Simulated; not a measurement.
Other settings, tried on Ag(CO)F (AgCOF).

```yaml
crystal:
  periodic: [false, false, false]
  atoms:
    - {symbol: Ag, position_ang: [-0.009448, 0.010417, -0.759951]}
    - {symbol: C, position_ang: [0.004401, 0.000307, 1.158309]}
    - {symbol: O, position_ang: [0.020685, -0.018398, 2.298455]}
    - {symbol: F, position_ang: [-0.015628, 0.007674, -2.696812]}
basis:
  gaussian: {orbitals: STO-3G, nuclear_model: gaussian}
hamiltonian: {xc: {name: BHLYP}}
scf: {lower_state_search: full}
```

```sh
$ dft run in.yaml --threads 4 --pin off --events-out ev --progress --plain --max-ram 3916MiB
```

It prints (some lines left out):

```
Functional definition: BHLYP
547 factors; integrals over basis functions are off by at most 8.4e-4 eV
mean field evaluation 1: about -145815.8691 eV, gradient 2.9e1 eV
mean field evaluation 2: about -145815.8746 eV, gradient 2.9e1 eV
mean field evaluation 4: about -145818.3393 eV, gradient 2.3e1 eV
mean field evaluation 8: about -145819.9169 eV, gradient 1.1e-1 eV
mean field evaluation 16: about -145819.9171 eV, gradient 2.8e-5 eV
mean field evaluation 32: about -145819.9171 eV, gradient 4.3e-2 eV
a density is far from that of the atoms, so the factors are made again for it
576 factors; integrals over basis functions are off by at most 4.0e-5 eV
mean field -145819.91764153 eV, -5358.7831330362 hartree, gradient 2.0e-5 eV, S^2 0.000000; 0 other end points of the search recorded, 0 dependent functions left out
reference -145819.91774894 eV, -5358.7831369833 hartree; 35, 35 occupied and 7, 7 virtual orbitals, 576 factors
Total energy: -145819.91774894 eV, -5358.7831369833 hartree
```

Run time 1.1 s (4 threads of Arm Neoverse V1 on a shared host).
